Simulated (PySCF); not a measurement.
# MSe for M along the halogens

PBE0 with double-zeta basis sets in PySCF, for the lowest determinant that a PBE0 search found; no spin–orbit coupling. De refers to high-spin ground-configuration atoms. A positive dipole means M(−)Se(+).

| M | basis | state (unpaired electrons) | Re (Å) | ωe (cm⁻¹) | De (eV) | μ (D) |
| --- | --- | --- | --- | --- | --- | --- |
| F | def2-SVP | doublet (π ↑) | 1.751 | 708 | 3.28 | 1.62 |
| Cl | x2c-SVPall | doublet (π ↑) | 2.145 | 442 | 2.69 | 0.84 |
| Br | x2c-SVPall | doublet (π ↑) | 2.274 | 327 | 2.47 | 0.31 |
| I | cc-pVDZ-PP | doublet (π ↑) | 2.468 | 273 | 2.18 | -0.41 |
| At | def2-SVP | doublet (π ↑) | 2.562 | 241 | 2.05 | -1.10 |

(1) By what factor does the bond length vary along the series?

The rows differ in basis set, which adds steps of its own.

Down a group the atoms grow and get heavier, so bonds lengthen and wavenumbers fall; this series shows no clear exception.

Spin–orbit coupling is left out, which matters for elements this heavy, above all for dissociation energies. States were picked by a PBE0 search and need not be the measured ground states.

Results:

(1) At PBE0 it runs from 1.751 Å (SeF) to 2.562 Å (AtSe), a factor of 1.46.
